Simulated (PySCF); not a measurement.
# 29Si chemical shifts

PySCF 2.14 calculation with coordinates at the PBE0-D3(BJ)/def2-SVP level and shieldings: GIAO PBE0/pcSseg-1; non-relativistic, equivalent nuclei averaged, a single conformation, no solvent model.

Shieldings were converted by a linear fit to measured shifts: 29Si (scatter 9.7 ppm rms, 23.4 ppm with the 5 outliers that the fit left out vs TMS, solution or neat liquid). A few per cent of atoms miss by over 2 rms, more outside the fitted compound classes.

(1) Give the 29Si shifts of `C=C(C)C#Cc1nccn1[SiH3]`, `N#CC1([SiH2]n2cccc2)CC1`, `[SiH3]O[SiH2]Oc1ccccc1`, `C#CCC(=C)c1cncn1[SiH3]`.

(2) Match the shifts -26.2, -54.6, -63.1 ppm to `[SiH3]Cc1cn2ccccc2n1`, `CN[SiH2]F`, `C=C(C)C#Cc1nccn1[SiH3]`.

Results:

(1) 
```
                                                        compound                      environment  δ (ppm)
                                          C=C(C)C#Cc1nccn1[SiH3]         silicon bonded to N, 3 H    -54.6
                                         N#CC1([SiH2]n2cccc2)CC1      silicon bonded to C, N, 2 H    -24.6
[SiH3:1][O:2][SiH2:3][O:4][c:5]1[cH:6][cH:7][cH:8][cH:9][cH:10]1  Si3: silicon bonded to 2 O, 2 H    -41.0
[SiH3:1][O:2][SiH2:3][O:4][c:5]1[cH:6][cH:7][cH:8][cH:9][cH:10]1    Si1: silicon bonded to O, 3 H    -43.4
                                          C#CCC(=C)c1cncn1[SiH3]         silicon bonded to N, 3 H    -55.8
```

(2) -26.2: CN[SiH2]F (silicon bonded to F, N, 2 H); -54.6: C=C(C)C#Cc1nccn1[SiH3] (silicon bonded to N, 3 H); -63.1: [SiH3]Cc1cn2ccccc2n1 (silicon bonded to C, 3 H).

Time and hardware: 7 timed runs behind this (PBE0/pcSseg-1 NMR shielding; inputs of 10 to 21 atoms) took 5.8 s to 2 min of wall time each (median 49 s), on one thread of Arm Neoverse N1 or Arm Neoverse V2 (where recorded). Some hosts were shared with other jobs.
